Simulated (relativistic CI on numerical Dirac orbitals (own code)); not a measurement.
## Md XL: computed level list

Calculated at this level of theory: Dirac-Coulomb-Breit CI, separate exchange-only KLI orbitals for each configuration, model QED (radiative potential, 1s self-energy scaled to tabulated hydrogen-like ionisation energies), unscaled Slater integrals (own radial code, finite nucleus).

Configuration list (outside the closed core [Kr] 4d10): 4f14.5s2, 4f14.5s.5p, 4f14.5s.5d, 4f14.5s.5f, 4f14.5p.5d, 4f14.5s.5g, 4f13.5s2.5p, 4f13.5s2.5d, 4f14.5p2, 4f13.5p3, 4f13.5p2.5d, 4f14.5d2, 4f13.5p.5d2, 4f13.5d3, 4f14.5f2, 4f13.5p.5f2, 4f13.5d.5f2. Double excitations out of closed p, d and f shells are left out; levels of such configurations are missing from the list, as are those of other unlisted configurations, and high levels can miss mixing partners.

```tsv
No.	Configuration	Term	J	E (eV)	%	jj configuration (%)
1	4f14.5s2	1S	0	0.000	100	closed (100)
2	4f14.5s.5p	3P°	0	78.148	100	5s 5p1/2 (100)
3	4f14.5s.5p	3P°	1	84.480	72	5s 5p1/2 (100)
4	4f14.5p2	3P	0	177.135	69	5p1/2^2 (100)
5	4f14.5s.5p	3P°	2	215.679	100	5s 5p3/2 (100)
6	4f14.5s.5p	1P°	1	228.162	72	5s 5p3/2 (99)
7	4f14.5p2	3P	1	308.663	100	5p1/2 5p3/2 (100)
8	4f14.5p2	1D	2	309.986	64	5p1/2 5p3/2 (97)
9	4f13.5s2.5p	3D	3	337.167	56	4f7/2^7 5p1/2 (100)
10	4f13.5s2.5p	3G	4	337.750	43	4f7/2^7 5p1/2 (100)
11	4f14.5s.5d	3D	1	355.509	100	5s 5d3/2 (100)
12	4f13.5s2.5p	3G	3	357.449	75	4f5/2^5 4f7/2^8 5p1/2 (100)
13	4f14.5s.5d	3D	2	357.783	42	5s 5d3/2 (56)
14	4f14.5s.5d	3D	2	359.941	33	4f5/2^5 4f7/2^8 5p1/2 (58)
15	4f14.5s.5d	3D	3	380.400	100	5s 5d5/2 (100)
16	4f14.5s.5d	1D	2	386.310	72	5s 5d5/2 (94)
17	4f14.5p.5d	3F°	2	438.321	76	5p1/2 5d3/2 (100)
18	4f14.5p2	3P	2	448.006	63	5p3/2^2 (98)
19	4f14.5p.5d	3D°	1	451.146	52	5p1/2 5d3/2 (100)
20	4f14.5p2	1S	0	453.909	68	5p3/2^2 (100)
21	4f14.5p.5d	3P°	2	470.093	48	5p1/2 5d5/2 (100)
22	4f14.5p.5d	3F°	3	470.357	51	5p1/2 5d5/2 (98)
23	4f13.5s2.5p	3G	5	474.545	100	4f7/2^7 5p3/2 (100)
24	4f13.5s2.5p	1D	2	475.214	53	4f7/2^7 5p3/2 (99)
25	4f13.5s2.5p	1F	3	476.659	43	4f7/2^7 5p3/2 (100)
26	4f13.5s2.5p	3F	4	478.254	72	4f7/2^7 5p3/2 (100)
27	4f13.5s2.5p	3D	1	493.404	100	4f5/2^5 4f7/2^8 5p3/2 (100)
28	4f13.5s2.5p	3G	4	495.676	53	4f5/2^5 4f7/2^8 5p3/2 (100)
29	4f13.5s2.5p	3F	2	497.021	54	4f5/2^5 4f7/2^8 5p3/2 (99)
30	4f13.5s2.5p	3F	3	498.295	49	4f5/2^5 4f7/2^8 5p3/2 (100)
31	4f14.5s.5f	3F°	3	545.829	64	5s 5f5/2 (94)
32	4f14.5s.5f	3F°	2	546.356	99	5s 5f5/2 (99)
33	4f14.5s.5f	3F°	4	552.155	99	5s 5f7/2 (99)
34	4f14.5s.5f	1F°	3	554.896	60	5s 5f7/2 (95)
35	4f14.5p.5d	3D°	2	580.434	50	5p3/2 5d3/2 (98)
36	4f14.5p.5d	3P°	0	582.566	100	5p3/2 5d3/2 (100)
37	4f14.5p.5d	3P°	1	583.818	61	5p3/2 5d3/2 (99)
38	4f14.5p.5d	3F°	3	586.072	44	5p3/2 5d3/2 (87)
39	4f14.5p.5d	3F°	4	599.790	99	5p3/2 5d5/2 (99)
40	4f14.5p.5d	3P°	2	604.563	47	5p3/2 5d5/2 (98)
41	4f13.5s2.5d	3P°	2	612.821	63	4f7/2^7 5d3/2 (99)
42	4f13.5s2.5d	3H°	5	614.604	50	4f7/2^7 5d3/2 (99)
43	4f14.5p.5d	3D°	3	614.813	53	5p3/2 5d5/2 (92)
44	4f14.5p.5d	1P°	1	616.262	66	5p3/2 5d5/2 (99)
45	4f13.5s2.5d	3F°	3	616.426	42	4f7/2^7 5d3/2 (99)
46	4f13.5s2.5d	3G°	4	617.380	45	4f7/2^7 5d3/2 (99)
47	4f13.5s2.5d	3H°	4	634.606	85	4f5/2^5 4f7/2^8 5d3/2 (99)
48	4f13.5s2.5d	3P°	1	635.099	49	4f5/2^5 4f7/2^8 5d3/2 (79)
49	4f13.5s2.5d	3F°	2	636.062	58	4f5/2^5 4f7/2^8 5d3/2 (98)
50	4f13.5s2.5d	3G°	3	638.221	71	4f5/2^5 4f7/2^8 5d3/2 (98)
51	4f13.5s2.5d	3H°	6	638.833	100	4f7/2^7 5d5/2 (100)
52	4f13.5s2.5d	1D°	2	639.563	61	4f7/2^7 5d5/2 (98)
53	4f13.5s2.5d	3F°	4	641.968	62	4f7/2^7 5d5/2 (99)
54	4f13.5s2.5d	1F°	3	642.049	49	4f7/2^7 5d5/2 (98)
55	4f13.5s2.5d	3G°	5	642.527	82	4f7/2^7 5d5/2 (99)
56	4f13.5s2.5d	1P°	1	643.287	88	4f7/2^7 5d5/2 (78)
57	4f13.5p3(2P°)	3G	5	656.296	52	4f7/2^7 5p3/2 (99)
58	4f13.5s2.5d	3P°	0	656.491	100	4f5/2^5 4f7/2^8 5d5/2 (100)
59	4f13.5p3(2P°)	3D	2	656.976	31	4f7/2^7 5p3/2 (99)
60	4f13.5p3(4S°)	3F	3	658.286	35	4f7/2^7 5p3/2 (99)
61	4f13.5s2.5d	3D°	1	659.184	54	4f5/2^5 4f7/2^8 5d5/2 (98)
62	4f13.5p3(2P°)	3F	4	659.923	50	4f7/2^7 5p3/2 (99)
63	4f13.5s2.5d	3H°	5	659.963	50	4f5/2^5 4f7/2^8 5d5/2 (99)
64	4f13.5s2.5d	3D°	2	660.967	50	4f5/2^5 4f7/2^8 5d5/2 (99)
65	4f13.5s2.5d	3F°	3	662.353	49	4f5/2^5 4f7/2^8 5d5/2 (99)
66	4f13.5s2.5d	3G°	4	662.832	52	4f5/2^5 4f7/2^8 5d5/2 (99)
67	4f13.5p3(2P°)	3D	1	675.771	60	4f5/2^5 4f7/2^8 5p3/2 (99)
68	4f13.5p3(2P°)	3G	4	678.040	27	4f5/2^5 4f7/2^8 5p3/2 (99)
69	4f13.5p3(2P°)	3F	2	679.259	48	4f5/2^5 4f7/2^8 5p3/2 (99)
70	4f13.5p3(2P°)	3F	3	680.568	33	4f5/2^5 4f7/2^8 5p3/2 (99)
```

Energies count from the lowest computed level; ° marks odd parity. Percentages are summed over parent terms; the parents shown are those of the largest component, closed shells are left out there. Filled j subshells are mostly left out of the jj labels.

The mean weight of the leading LS term, summed over parents, in these 70 levels is 65 %, and that of the leading jj configuration (from the same eigenvectors) 97 %, so jj coupling describes them better and the LS labels are nominal.

At this charge energies of transitions that change n are usually good to better than 1 %, and those within a shell (Δn = 0) to a few per cent.

LS names give the leading component of a level, which can be under half, so a name can repeat, a term be missing and a line seem to break the LS rules.

Timing: the calculation behind this needed 2.4 s on one thread of AMD EPYC 9R45 (Zen 5). The host was shared with other jobs, which can slow a run.
